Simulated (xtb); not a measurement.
In(H)(Br)(Et) (C2H6BrIn), SMILES [InH]([CH2]C)[Br]. All values are semi-empirical tight-binding results from xtb (GFN2-xTB unless named), good for trends rather than for accurate numbers. Coordinates come from a GFN2-xTB optimisation. The structure was generated by enumeration; whether it is a known compound was not checked. Other conformers were not sampled.

Optimised geometry:

```xyz
10

In    -0.2530    -0.5223    -0.1685
H     -0.9920    -1.9660     0.4928
Br     0.4470     1.0585     1.6263
C      0.0994     0.0040    -2.3322
C     -0.3599    -1.0915    -3.2775
H      1.1706     0.1990    -2.4259
H     -0.4343     0.9412    -2.5083
H     -1.4274    -1.2857    -3.1637
H      0.1769    -2.0224    -3.0895
H     -0.1769    -0.7968    -4.3126
```

For metal compounds this method's bond lengths and energies can be far off.

Computed properties:
The orbital gap is 3.41 eV, the zero-point energy comes out as 42.5 kcal/mol and the G − E(el) at 298.15 K (modified RRHO) is 21.1 kcal/mol.

Computed atomic charges and the Wiberg bond orders between heavy atoms:
charges (e) In1 0.20, H2 -0.08, Br3 -0.21, C4 -0.09, C5 -0.10, H6 0.06, H7 0.06, H8 0.06, H9 0.06, H10 0.05. Bond orders In1–Br3 1.06, In1–C4 0.74, C4–C5 1.03.
